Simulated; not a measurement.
All-electron atom: Bk+ in [Rn] 5f(up 6.5, down 2.5) 7s(up 0.5, down 0.5) (fractional occupations, a model configuration).

Calculated with a radial shooting solver on a logarithmic mesh with Libxc functionals: scalar-relativistic Kohn-Sham, r2SCAN, spin-polarised, spherical densities, finite nucleus; meta-GGA in the generalised Kohn-Sham scheme; Fermi nuclear charge, rms radius 5.82 fm (estimated from 0.836 A^(1/3) + 0.57 fm).

Energy parts (eV):
total: -872172.79
kinetic: 1048975.84
electron-nucleus: -2228657.95
Hartree: 321660.00
exchange-correlation: -14150.67

Orbitals (lengths in bohr, moments of r in powers of bohr; <r^-3> diverges for s and p1/2; r(90%) holds 90 % of the orbital's charge):
| orbital | occ. | eigenvalue (eV) | r(90%) | <1/r> | <r^-3> | <r^4> |
|---|---|---|---|---|---|---|
| 1s up | 1 | -132208.2 | 0.0235 | 135.3 | - | 1.472e-07 |
| 1s down | 1 | -132208.2 | 0.0235 | 135.3 | - | 1.472e-07 |
| 2s up | 1 | -25277.88 | 0.0828 | 31.95 | - | 0.00001960 |
| 2s down | 1 | -25277.89 | 0.0828 | 31.95 | - | 0.00001960 |
| 2p up | 3 | -20594.41 | 0.0819 | 25.86 | 59730 | 0.00001889 |
| 2p down | 3 | -20594.41 | 0.0819 | 25.86 | 59730 | 0.00001889 |
| 3s up | 1 | -6510.439 | 0.201 | 11.73 | - | 0.0006881 |
| 3s down | 1 | -6509.740 | 0.201 | 11.73 | - | 0.0006880 |
| 3p up | 3 | -5222.402 | 0.212 | 10.03 | 14820 | 0.0008570 |
| 3p down | 3 | -5221.664 | 0.212 | 10.03 | 14830 | 0.0008569 |
| 3d up | 5 | -4190.219 | 0.200 | 9.234 | 1560 | 0.0006683 |
| 3d down | 5 | -4189.657 | 0.200 | 9.235 | 1561 | 0.0006681 |
| 4s up | 1 | -1722.348 | 0.419 | 5.128 | - | 0.01350 |
| 4s down | 1 | -1722.030 | 0.420 | 5.127 | - | 0.01351 |
| 4p up | 3 | -1301.157 | 0.459 | 4.455 | 4012 | 0.01924 |
| 4p down | 3 | -1300.964 | 0.459 | 4.454 | 4009 | 0.01924 |
| 4d up | 5 | -906.2504 | 0.486 | 4.019 | 389.5 | 0.02386 |
| 4d down | 5 | -906.0024 | 0.486 | 4.018 | 389.3 | 0.02385 |
| 4f up | 7 | -500.1065 | 0.495 | 3.676 | 88.78 | 0.02537 |
| 4f down | 7 | -499.5425 | 0.494 | 3.676 | 88.74 | 0.02530 |
| 5s up | 1 | -397.0215 | 0.851 | 2.337 | - | 0.2319 |
| 5s down | 1 | -395.0937 | 0.849 | 2.345 | - | 0.2297 |
| 5p up | 3 | -264.5511 | 0.968 | 2.003 | 987.8 | 0.3865 |
| 5p down | 3 | -261.8551 | 0.965 | 2.010 | 997.3 | 0.3829 |
| 5d up | 5 | -131.6917 | 1.15 | 1.679 | 80.30 | 0.7604 |
| 5d down | 5 | -128.4335 | 1.15 | 1.685 | 81.08 | 0.7588 |
| 5f up | 6.5 | -11.3092 | 1.97 | 1.110 | 8.997 | 7.890 |
| 5f down | 2.5 | -8.3380 | 2.09 | 1.082 | 8.630 | 11.16 |
| 6s up | 1 | -63.2571 | 1.89 | 0.9968 | - | 5.650 |
| 6s down | 1 | -60.6768 | 1.92 | 0.9839 | - | 5.937 |
| 6p up | 3 | -31.8691 | 2.41 | 0.7756 | 152.9 | 14.86 |
| 6p down | 3 | -30.2016 | 2.46 | 0.7605 | 144.8 | 16.06 |
| 7s up | 0.5 | -9.1567 | 5.30 | 0.3407 | - | 335.5 |
| 7s down | 0.5 | -8.8687 | 5.44 | 0.3313 | - | 372.3 |

The highest occupied level is 5f down at -8.338 eV. The spin density at the nucleus is 0.12 e/bohr^3 (1s 0.09, 2s -1.21, 3s -23.56, 4s 30.53, 5s -93.32, 6s 79.47, 7s 8.11). The electron density at the nucleus is 1.054e+07 e/bohr^3 (large components only).

Cost: the run behind this took 0.44 s of wall time on one thread (processor not recorded).
